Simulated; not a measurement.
`O=C=NB(F)Cl` + HCl → `O=C=NB(Cl)Cl` + H–F at 400 K and 1 bar (ligand exchange at a B–F bond).

Calculated with an electronic-structure code (gas phase, PBE0-D4/def2-TZVP geometries, no zero-point term in ΔE). CCSD(T)/CBS adds triple-zeta CCSD(T) − MP2 to the extrapolated MP2 energy (def2 sets, frozen cores). This one scheme is used for every species. One conformer a species, not always the lowest.

| species | CCSD(T)/CBS energy (Eh) | H − E (kJ/mol) | S (J/(mol·K)) |
| --- | --- | --- | --- |
| `O=C=NB(F)Cl` | -752.42964 | 84.9 | 357.7 |
| HCl | -460.38127 | 29.6 | 195.4 |
| `O=C=NB(Cl)Cl` | -1112.39409 | 82.0 | 372.3 |
| H–F | -100.39570 | 36.5 | 182.2 |

H − E and S are ideal-gas, rigid-rotor, harmonic terms from PBE0-D4/def2-TZVP, for one conformer and one mirror image of each species. 1 Eh = 2625.50 kJ/mol, R = 8.31446 J/(mol·K).

Question: By hand: ΔE, ΔH, ΔS and ΔG.

Answer: ΔE = (-1112.39409) + (-100.39570) − (-752.42964) − (-460.38127) = 0.02112 Eh = 55.5 kJ/mol. Δ(H − E) = 82.0 + 36.5 − 84.9 − 29.6 = 4.0, so ΔH = 59.5 kJ/mol. ΔS = 372.3 + 182.2 − 357.7 − 195.4 = 1.4 J/(mol·K). ΔG = 59.5 − 400 × (1.4)/1000 = 58.9 kJ/mol.

Question: By hand: the equilibrium constant, and the temperature at which ΔG would vanish if ΔH and ΔS stayed fixed.

Answer: log₁₀ K = −ΔG/(RT ln 10) = -7.7. ΔG = 0 at ΔH/ΔS = 42500 K, far beyond where these terms or the molecules hold.

The number of gas molecules stays the same, so ΔS is small and ΔH decides. A doubt of 5 kJ/mol in ΔE shifts log₁₀ K by 0.7 here. Other conformers and mirror images would add mixing entropy, several J/(mol·K) or more a flexible species. Modes under 60 cm⁻¹, often nearly free rotors, make the harmonic entropy too high. These are equilibria of isolated gas molecules and say nothing of rates. Largest T1 diagnostic: 0.015 (customary marks: 0.02 for closed shells, 0.045 for open ones).

Wall-clock times of runs on species here (2 to 6 atoms): PBE0-D4/def2-TZVP relaxation (4 runs), 0.65 to 94 s each; PBE0-D4/def2-TZVP vibrational analysis (4 runs), 1.2 s to 3.2 min each. They ran on 2 to 4 threads of Arm Neoverse V2 (where recorded). Some hosts were shared with other jobs. The program was a development build.
